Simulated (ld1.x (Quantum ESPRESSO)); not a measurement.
# Sc (Z = 21): PAW pseudisation with LDA (PZ), scalar-relativistic reference atom.

- Element: Sc (Z = 21)
- Generator: ld1.x (Quantum ESPRESSO) 7.5
- Type: PAW
- Functional: LDA (PZ)
- Relativity: scalar-relativistic
- Frozen core: [Ne] 3s2
- Valence charge: 9
- Reference configuration: 3p6 3d1 4s2 4p0
- Partial waves: 4s (bound): rcut 2.90, rcutus 3.80 bohr; 4s channel at 2.15 Ry: rcut 2.90, rcutus 3.80 bohr; 3p (bound): rcut 1.65, rcutus 1.85 bohr; 4p (bound, empty): rcut 1.65, rcutus 1.85 bohr; 3d (bound): rcut 1.25, rcutus 1.65 bohr; 3d channel at 0.1 Ry: rcut 1.25, rcutus 1.65 bohr
- Local potential: all-electron potential smoothed inside 2.50 bohr (lloc = -1)
- Core correction: a·sin(br)/r model core, default radius (ld1.x builds one for every PAW set, though the input has nlcc=.false.)
- Augmentation charge: BESSEL, radius 1.05 bohr

Problem. Estimate the cutoffs (Ry, on a coarse ladder) from which the occupation-weighted sum of valence levels, in a spherical-Bessel basis at the reference potential, stays within 10 and 1 mRy of its value at 400 Ry.

Solution. 35 Ry and 45 Ry.

Problem. What does a ghost test show?

Solution. No extra level below or beside the all-electron valence levels (s, p, d, f tested).

Problem. Is the overlap operator S = 1 + Σ q|β⟩⟨β| positive definite (Bessel basis up to 400 Ry)?

Solution. Yes: its lowest eigenvalue is 0.05 (s channel).

Problem. Which valence shell sets the plane-wave cutoff?

Solution. 3d: its level needs 40 Ry to come within 1 mRy, against 25 Ry for 3p.

Its largest configuration-test error is +89 meV (3p6 3d1 4s0 4p0). Test run stopped at test 4 of 9 (negative rho), 1 before it not solved. Not counted: 3p6 3d0 4s0 4p0 (solver errors, printed error -377 eV).

The run behind this took 2.5 s (wall time) on one thread (processor not recorded).
